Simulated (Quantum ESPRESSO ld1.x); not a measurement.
Values are calculated unless marked as measured or tabulated.
Q: The aim is the lawrencium ion Lr+ in [Rn] 5f14 7s2. What will ld1.x (Quantum ESPRESSO 7.5) do with this input?

```
 &input
    zed=103.0,
    iswitch=1,
    rel=0,
    dft='PW',
    config='[Rn] 5f14 7s2',
    atom='Lr',
    prefix='ld1',
    max_out_wfc=37,
    file_charge='ld1.rho',
 /
```

A: Harmless. atom and zed name the same element, and the result equals that of the sound run.

Output (excerpt):

```
     Program LD1 v.7.5 starts

     --------------------------- All-electron run ----------------------------

     atomic number is103.00
     dft =PW   lsd =0 sic =0 latt =0  beta=0.20 tr2=1.0E-14
     Exchange-correlation= PW
                           (   1   4   0   0   0   0   0)
     mesh =2031 r(mesh) = 100.01008 a.u. xmin = -7.00 dx = 0.00800
     1 Ry =  13.60569312 eV

     n l     nl                  e(Ry)          e(Ha)          e(eV)
     1 0     1S 1( 2.00)     -9330.6561     -4665.3280   -126950.0433
     2 0     2S 1( 2.00)     -1656.0308      -828.0154    -22531.4466
     2 1     2P 1( 6.00)     -1608.7371      -804.3685    -21887.9831
     3 0     3S 1( 2.00)      -432.9755      -216.4878     -5890.9324
     3 1     3P 1( 6.00)      -409.1614      -204.5807     -5566.9244
     4 0     4S 1( 2.00)      -115.6998       -57.8499     -1574.1753
     4 1     4P 1( 6.00)      -104.2511       -52.1255     -1418.4081
     3 2     3D 1(10.00)      -364.5115      -182.2557     -4959.4311
     5 0     5S 1( 2.00)       -25.8475       -12.9238      -351.6732
     5 1     5P 1( 6.00)       -21.0896       -10.5448      -286.9390
     4 2     4D 1(10.00)       -82.7393       -41.3697     -1125.7259
     6 0     6S 1( 2.00)        -3.9504        -1.9752       -53.7473
     5 2     5D 1(10.00)       -12.5774        -6.2887      -171.1248
     4 3     4F 1(14.00)       -52.5490       -26.2745      -714.9661
     6 1     6P 1( 6.00)        -2.6300        -1.3150       -35.7826
     5 3     5F 1(14.00)        -2.3310        -1.1655       -31.7146
     7 0     7S 1( 2.00)        -0.7225        -0.3612        -9.8298

     final scf error:  6.9E-15 reached in  37 iterations

     Etot =  -67102.565190 Ry,  -33551.282595 Ha, -912976.909742 eV

     Ekin =   67086.110363 Ry,   33543.055181 Ha,  912753.030409 eV
     Encl = -159227.947521 Ry,  -79613.973761 Ha,-2166406.590581 eV
     Eh   =   26065.610608 Ry,   13032.805304 Ha,  354640.698993 eV
     Exc  =   -1026.338639 Ry,    -513.169319 Ha,  -13964.048562 eV
```

Run on one thread of a shared host, so times are rough (Intel(R) Xeon(R) Processor @ 2.60GHz): 0.63 s of CPU time, 0.69 s wall, 37 iterations on 2031 mesh points.
